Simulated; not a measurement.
C3H6OSi, SMILES `O=C1CC[SiH2]1`. Total charge 0; spin multiplicity 1. The geometry is a stationary point of PBE0-D4/def2-TZVP.

```xyz
11

O    -0.751   -2.389   -0.053
C    -0.484   -1.226   -0.025
C     0.523   -0.488    0.873
C     0.688    0.827    0.071
Si   -0.854    0.446   -0.964
H     1.434   -1.063    1.060
H     0.037   -0.314    1.840
H     0.690    1.733    0.674
H     1.595    0.817   -0.536
H    -0.785    0.533   -2.448
H    -2.094    1.124   -0.493
```

(1) What is the dipole moment at ωB97M-V/def2-TZVPP? (An estimate is asked.)

(2) And with PBE, r2SCAN, B3LYP? (An estimate is asked.)

(3) Give the Mulliken charges with ωB97M-V, PBE, B3LYP in def2-TZVPP. (Estimate.)

## Answers

(1) The calculation gave: 2.84 D, with components (1.02, 2.63, 0.29) D in this frame, pointing from negative to positive charge.

(2) Computed: PBE 2.60 D, r2SCAN 2.74 D, B3LYP 2.80 D.

(3) The program gave:
```
atom  ωB97M-V    PBE  B3LYP
  O1    -0.25  -0.19  -0.24
  C2     0.05   0.04   0.05
  C3    -0.08   0.00  -0.03
  C4    -0.36  -0.26  -0.30
 Si5     0.23   0.19   0.28
  H6     0.10   0.07   0.08
  H7     0.11   0.08   0.09
  H8     0.11   0.09   0.09
  H9     0.12   0.10   0.10
 H10    -0.02  -0.06  -0.07
 H11    -0.02  -0.05  -0.06
```

B3LYP here is the variant with VWN-RPA as its local correlation; programs differ in this.

Wall-clock times of runs on this molecule (11 atoms): PBE0-D4/def2-TZVPP single point, 1.9 s; B97M-V/def2-TZVPP single point, 4.8 s; wB97M-V/def2-TZVPP single point, 6 s; PBE0-D4/def2-TZVP relaxation, 22 s; PBE0-D4/def2-TZVP vibrational analysis, 2.2 min. They ran on 4 threads of virtual AMD Turin. The hosts were shared with other jobs. The program was a development build.
